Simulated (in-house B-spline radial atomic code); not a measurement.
## Binding energies in the neptunium ion Np³⁺

NIST's tabulated ground configuration is [Rn] 5f4; each binding energy is the energy of the ion with one electron taken from that subshell, relaxed, less that of the parent. Method: Dirac-Hartree-Fock, average of configuration, Fermi nucleus of rms radius 5.74355 fm. Calculated with a radial B-spline atomic code at the basis-set limit. Energies include first-order Breit, QED and recoil terms.

```
subshell  X-ray name  binding energy (eV)   -ε (eV)  relaxation (eV)
      1s           K               118695  119564.5            105.4
      2s          L1              22463.5   22633.1             63.1
   2p1/2          L2              21631.4   21806.8             69.0
   2p3/2          L3              17640.3   17763.3             62.7
      3s          M1               5778.8    5837.4             35.8
   3p1/2          M2               5402.9    5462.3             37.4
   3p3/2          M3               4472.8    4518.5             33.9
   3d3/2          M4               3882.9    3928.9             37.7
   3d5/2          M5               3697.7    3739.9             36.6
      4s          N1               1538.9    1561.1             16.6
   4p1/2          N2               1368.5    1390.4             16.8
   4p3/2          N3               1122.5    1139.8             15.0
   4d3/2          N4                850.7     867.2             15.3
   4d5/2          N5                805.6     821.0             14.7
      5s          O1                373.8     381.7              6.6
   5p1/2          O2                305.1     312.5              6.3
   5p3/2          O3                246.9     252.7              5.4
   5d3/2          O4                143.2     147.9              4.6
   5d5/2          O5                134.4     138.7              4.3
      6s          P1                81.45     82.93             1.23
   6p1/2          P2                59.14     60.36             1.05
   6p3/2          P3                48.79     49.56             0.72
      5f           -                31.13     32.96             1.95
```

Relaxation = -ε minus the binding energy without Breit, QED and recoil terms.

Emission lines follow as differences of binding energies, with λ = 12398.42 eV·Å / E:

| line | holes | energy (eV) | wavelength (Å) |
| --- | --- | --- | --- |
| K-L3 | 1s → 2p3/2 | 101054.3 | 0.12269 |
| K-L2 | 1s → 2p1/2 | 97063.2 | 0.12774 |
| K-M3 | 1s → 3p3/2 | 114221.8 | 0.10855 |
| L3-M5 | 2p3/2 → 3d5/2 | 13942.6 | 0.88925 |
| L2-M4 | 2p1/2 → 3d3/2 | 17748.5 | 0.69856 |
| L1-M3 | 2s → 3p3/2 | 17990.7 | 0.68916 |
| L3-M1 | 2p3/2 → 3s | 11861.5 | 1.0453 |
| L2-N4 | 2p1/2 → 4d3/2 | 20780.7 | 0.59663 |

Problem. What screening constant σ does Moseley's law, E = (3/4)·13.6057 eV·(Z - σ)², need for K-L3?

Solution. σ = -6.51.

Moseley's non-relativistic formula needs a falling, then negative, screening constant for heavy elements, because relativity binds the 1s electron more strongly than the formula allows.

Problem. What does it cost to remove both a 2p1/2 and a 3s electron?

Solution. 27546 eV, which is 135.6 eV more than the two single binding energies together.

Problem. What does it cost to remove both a 3d5/2 and a 4p3/2 electron?

Solution. 4867.7 eV, which is 47.55 eV more than the two single binding energies together.

Problem. What does it cost to remove both a 2p1/2 and a 5p3/2 electron?

Solution. 21905 eV, which is 26.34 eV more than the two single binding energies together.

Cost: 39 timed runs behind this took 1 to 1.3 s of wall time each (median 1.1 s), on one thread (processor not recorded).
